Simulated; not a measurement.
## A basis-limit estimate, worked out

An elementary step of C₂H₉ClSi, singlet (C₂H₇ClSi (CC[SiH2]Cl) + H₂ → SiH₃Cl ([SiH3][Cl]) + C₂H₆ (CC); bonds formed: Si1–H8, C2–H7; bonds broken: Si1–C2, H7–H8). “Start” is the structure reached by relaxing down from the saddle towards the reactants; PBE0-D4/def2-TZVP structures. The saddle:

```
13
angstrom
Si -0.6107 0.8899 0.7628
C 0.5213 -0.7431 -0.0002
C 0.2481 -0.6320 -1.4943
H -1.8223 0.1098 0.4364
H 0.0919 1.8233 -0.1359
Cl -1.5536 2.3022 2.0508
H 0.5500 -0.0299 1.3537
H 0.3340 0.5448 2.1259
H 0.1110 -1.6800 0.3937
H 1.6098 -0.7751 0.1619
H -0.8257 -0.5652 -1.6964
H 0.7195 0.2572 -1.9199
H 0.6268 -1.5018 -2.0386
```

Computed with an electronic-structure code (basis: def2-TZVPP and def2-QZVPP); correlated methods freeze the cores.

Energies in eV:

| quantity | saddle | start |
| --- | --- | --- |
| Hartree–Fock, triple zeta (X = 3) | -22567.85242 | -22571.60364 |
| Hartree–Fock, quadruple zeta (X = 4) | -22568.56799 | -22572.31824 |
| MP2 correlation, X = 3 | -19.86595 | -19.12906 |
| MP2 correlation, X = 4 | -21.32878 | -20.57144 |
| CCSD(T) correlation, X = 3 | -22.36926 | -21.66045 |

**Question.** Work out the barrier at the basis limit: extrapolate Hartree–Fock as E(X) = E∞ + A exp(−7.88 √X) and the MP2 correlation as E(X) = E∞ + B X^−2.97 (the exponents that Neese and Valeev fitted for def2-TZVPP and QZVPP), then add CCSD(T) − MP2 in triple zeta.

**Answer.** Each step is linear, so take the differences first (saddle − start): Hartree–Fock 3.75122 (X = 3) and 3.75025 (X = 4); MP2 correlation -0.73689 and -0.75734; CCSD(T) correlation -0.70881.
Two points give E∞ = E(4) + w [E(4) − E(3)], with w = 1/(exp(7.88 (2 − √3)) − 1) = 0.1377 for Hartree–Fock and w = 1/((4/3)^2.97 − 1) = 0.7407 for the correlation.
Hartree–Fock: 3.75025 + 0.1377 × (-0.00097) = 3.7501 eV.
MP2 correlation: -0.75734 + 0.7407 × (-0.02045) = -0.7725 eV.
CCSD(T) − MP2: -0.70881 − (-0.73689) = 0.0281 eV.
Sum: 3.7501 + (-0.7725) + 0.0281 = 3.0057 eV, or 69.31 kcal/mol. Plain CCSD(T) in triple zeta gives 3.0424 eV, so the larger basis shifts the result by -0.0367 eV.

The T1 diagnostic stays at or below 0.010.

Labels in which every atom is bracketed show which atoms are joined, not bond orders.

For scale, one of the runs: CCSD(T)/def2-TZVPP, 272 basis functions, launched by `dft run in.yaml --threads 8 --pin off --events-out ev --progress --plain --max-ram 19148MiB`. Hardware: 8 CPU threads of an Intel Xeon 6975P-C, shared host. Wall time 28 s; peak host memory 7.5 GiB.
